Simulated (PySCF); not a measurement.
Deuteron quadrupole couplings in `C=CCP(C)C(=C)C`

Compound: C7H13P.
Structure used (GFN2-xTB), in Å, numbered top down from 1:
```xyz
21
C7H13P angstrom
C      3.309   -0.890   -0.139
C      2.367    0.011   -0.357
C      0.930   -0.317   -0.557
P     -0.043   -0.083    1.040
C      0.167    1.747    1.208
C     -1.720   -0.191    0.295
C     -2.620    0.781    0.344
C     -2.039   -1.542   -0.275
H      3.087   -1.943   -0.105
H      4.339   -0.614    0.013
H      2.621    1.062   -0.384
H      0.822   -1.366   -0.841
H      0.484    0.319   -1.326
H     -0.056    2.267    0.277
H      1.198    1.941    1.500
H     -0.482    2.110    2.003
H     -3.615    0.641   -0.051
H     -2.418    1.748    0.770
H     -1.691   -2.323    0.401
H     -1.539   -1.681   -1.233
H     -3.110   -1.657   -0.429
```

Level: PBE0/pcSseg-1 (PySCF, non-relativistic); Q(2H) = 0.00286 b; rigid geometry, the same for H and D, with no vibrational averaging.

Problem. Rank these positions by the coupling χzz of a deuteron there, largest first.
A. H18 (vinylic hydrogen)
B. H13 (methylene hydrogen)
C. H11 (vinylic hydrogen)
D. H14 (methyl hydrogen)
E. H17 (vinylic hydrogen)

Solution. A (228 kHz), E (224 kHz), C (218 kHz), D (211 kHz), B (203 kHz).

Problem. What are Vzz, η and χzz (234.96 MHz × Q × Vzz) at all hydrogens?

Solution. 
```tsv
atom	bonded to	bond length (Å)	Vzz (au)	η	χzz (kHz)
H9	C1	1.078	0.3363	0.06	226
H10	C1	1.076	0.3392	0.05	228
H11	C2	1.082	0.3245	0.06	218
H12	C3	1.092	0.3063	0.03	206
H13	C3	1.094	0.3024	0.03	203
H14	C5	1.089	0.3137	0.01	211
H15	C5	1.089	0.3149	0.01	212
H16	C5	1.088	0.3170	0.00	213
H17	C7	1.080	0.3330	0.06	224
H18	C7	1.076	0.3399	0.06	228
H19	C8	1.090	0.3083	0.03	207
H20	C8	1.090	0.3107	0.02	209
H21	C8	1.088	0.3139	0.03	211
```

Problem. How does χzz go with the bond length over the 13 C–H bonds?

Solution. A straight-line fit has a slope of -13.9 kHz for each 0.01 Å, with a correlation coefficient of -0.99, over lengths from 1.076 to 1.094 Å. The longer bonds have the smaller couplings here.

Problem. Give the 2H NMR doublet splittings at H11 for a magnetic field along the z, y and x axes of the gradient: 3χ/2, 3χ(1 + η)/4, 3χ(1 − η)/4.

Solution. With |χ| = 218.0 kHz and η = 0.055: 327, 173 and 154 kHz, to first order and without motion.

The structure is a single GFN2-xTB conformer in the gas phase; no vibrational or solvent corrections. GFN2-xTB bond lengths can be off by several hundredths of an ångström, more for odd bonds, and the gradients follow them. With so small a basis the couplings can be 20 % off.

Timing: the PBE0/pcSseg-1 NMR shielding run behind this (21 atoms in its input) took 29 s on one thread of Arm Neoverse V2, with a peak memory of 0.92 GiB. The host was shared with other jobs, which can slow a run.
